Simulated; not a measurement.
Values are calculated unless marked as measured or tabulated.
Task: Ionisation of the dubnium ion Db9+, [Rn] 5f10, to [Rn] 5f9 as the strength of local exchange is varied. Code: a radial shooting solver on a logarithmic mesh with Libxc functionals. Model: Dirac Kohn-Sham, Slater X-alpha exchange (alpha = 2/3 is LDA exchange), no correlation, spin-unpolarised, spherical densities, finite nucleus; open shells fill j = l - 1/2 first; Fermi nuclear charge, rms radius 5.96 fm (estimated from 0.836 A^(1/3) + 0.57 fm).

alpha  E(Db9+) (hartree)  exchange (hartree)  IE (eV)  -e of the level emptied (eV)  <r> of it (bohr)
0.667        -39667.6241           -581.1499   172.01                160.08 (5f7/2)            0.8274
0.809        -39791.5363           -707.0280   179.00                166.91 (5f7/2)            0.8166
0.816        -39797.6544           -713.2528   179.35                167.25 (5f7/2)            0.8161
0.903        -39873.7707           -790.7718   183.71                171.51 (5f7/2)            0.8097
0.973        -39935.1168           -853.3495   187.26                174.98 (5f7/2)            0.8047
x            -39805.5219           -721.2588   179.80                167.68 (5f7/2)            0.8155

Which alpha was used in the last row?

Result: alpha = 0.825. NIST Atomic Spectra Database: 172 +/- 2.2 eV (theoretical). The central value is not met in this range of alpha. Spin polarisation and multiplet splitting are left out, so open shells lie too high by an amount that depends on their filling.

Beside tabulated values, note that spin-unpolarised runs miss the spin-polarisation part of the exchange energy of open shells.

Cost: 12 timed runs behind this took 0.16 to 0.17 s of wall time each (median 0.16 s), on one thread (processor not recorded).
